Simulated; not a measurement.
Consider the ligand exchange at a B–N bond: `NB1OCO1` + H–F → `FB1OCO1` + NH₃.

Program: an electronic-structure code. Geometries: PBE0-D4/def2-TZVP. ΔE: electronic, gas phase. CCSD(T)/CBS adds triple-zeta CCSD(T) − MP2 to the extrapolated MP2 energy (def2 sets, frozen cores). This one scheme is used for every species. Functionals use def2-TZVPP. HSE06 is defined as in plane-wave codes. One conformer a species, not always the lowest.

```tsv
level	ΔE (eV)
HSE06-D4	-0.36
BHLYP-D4	-0.40
ωB97M-V	-0.41
PBE-QIDH	-0.38
r2SCANh	-0.44
HSE06	-0.39
MP2/def2-SVP	-0.49
HF/def2-TZVPP	-0.49
```

Task: What does CCSD(T)/CBS give? (Estimate.)

Result: The calculation gave: -0.38 eV. The listed levels differ from it by 0.02, -0.02, -0.03, 0.00, -0.06, -0.01, -0.11, -0.11 eV.

Largest T1 diagnostic among the species: 0.013.

From r2SCAN to r2SCAN0 (25 % exact exchange), in def2-TZVPP and without D4, ΔE moves by +0.03 eV. In def2-TZVPP, CCSD(T) changes the Hartree–Fock value by +0.07 eV (the triples alone add +0.00 eV) and MP2 changes it by +0.11 eV. The D4 term adds +0.04 eV with B3LYP and +0.02 eV with PBE0; it sums over pairs of atoms, weighted by their polarisabilities, and B3LYP, whose exchange is more repulsive, gets the larger term.

B3LYP here is the variant with VWN-RPA as its local correlation; programs differ in this.

CCSD(T)/CBS has its own doubt, a few kJ/mol and more with outer-core shells, so smaller differences from it don't rank the levels.

Wall times of runs on species here (2 to 9 atoms): PBE0-D4/def2-TZVPP single point (4 runs), 0.15 to 2.6 s each; CCSD(T)/def2-SVP single point (4 runs), 0.15 to 3.9 s each; PBE0-D4/def2-TZVP relaxation (4 runs), 0.76 to 19 s each; PBE0-D4/def2-TZVP vibrational analysis (4 runs), 1.2 s to 1.8 min each. They ran on 2 threads of various AMD EPYC and Arm Neoverse processors (where recorded). Some hosts were shared, so the times are rough. The program was a development build.
